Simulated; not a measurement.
`N[SiH](Cl)Cl` + CH₃OH → `CO[SiH](Cl)Cl` + NH₃  (ligand exchange at the Si–N bond)

Calculated with an electronic-structure code (gas phase, PBE0-D4/def2-TZVP geometries, no zero-point term in ΔE). CBS: MP2 limit from def2 TZ/QZ plus the TZ coupled-cluster correction, frozen cores. This one scheme is used for every species. Functionals use def2-TZVPP. Each species was taken in one conformer, which may not be the lowest.

```json
{"level": "r2SCANh-D4", "ΔE (kJ/mol)": "-50.2"}
{"level": "HF/def2-SVP", "ΔE (kJ/mol)": "-43.9"}
{"level": "CCSD(T)/def2-TZVPP", "ΔE (kJ/mol)": "-51.8"}
{"level": "HF/def2-QZVPP", "ΔE (kJ/mol)": "-51.0"}
```

(1) What does CCSD(T)/CBS give? (Estimate.)

(2) What do rigid-rotor, harmonic-oscillator terms from PBE0-D4/def2-TZVP frequencies (298.15 K, 1 bar) make of the CCSD(T)/CBS value? (An estimate is asked.)

Largest T1 diagnostic among the species: 0.010.

## Answers

(1) The calculation gave: -51.0 kJ/mol. The listed levels differ from it by 0.8, 7.1, -0.8, 0.0 kJ/mol.

(2) The calculation gave: ΔZPE = 0.0 kJ/mol, ΔH = -49.3 kJ/mol, ΔS = -14 J/(mol·K), ΔG = -45.2 kJ/mol.

The D4 term adds −4.1 kJ/mol with B3LYP and −2.5 kJ/mol with PBE0; it sums over pairs of atoms, weighted by their polarisabilities, and B3LYP, whose exchange is more repulsive, gets the larger term. Leaving LDA and LC-ωPBE aside and taking each functional with its dispersion term where it has one, the values, not all of them listed here, spread over 7.4 kJ/mol, from B97M-V to HSE06-D4.

B3LYP here is the variant with VWN-RPA as its local correlation; programs differ in this.

CCSD(T)/CBS has its own doubt, a few kJ/mol and more with outer-core shells, so smaller differences from it don't rank the levels.

Wall-clock times of runs on species here (4 to 9 atoms): LC-wPBE/def2-TZVPP single point, 0.75 s on 2 threads; r2SCANh-D4/def2-TZVPP single point (4 runs), 1.2 to 5.5 s each on 2 to 4 threads; MP2/def2-QZVPP single point (2 runs), 14 to 18 s each on 2 to 4 threads; PBE0-D4/def2-TZVP vibrational analysis (4 runs), 7.5 s to 2.3 min each on 2 to 4 threads. They ran on AMD EPYC 7R13 or Arm Neoverse V1 (where recorded). Some hosts were shared, so the times are rough. The program was a development build.
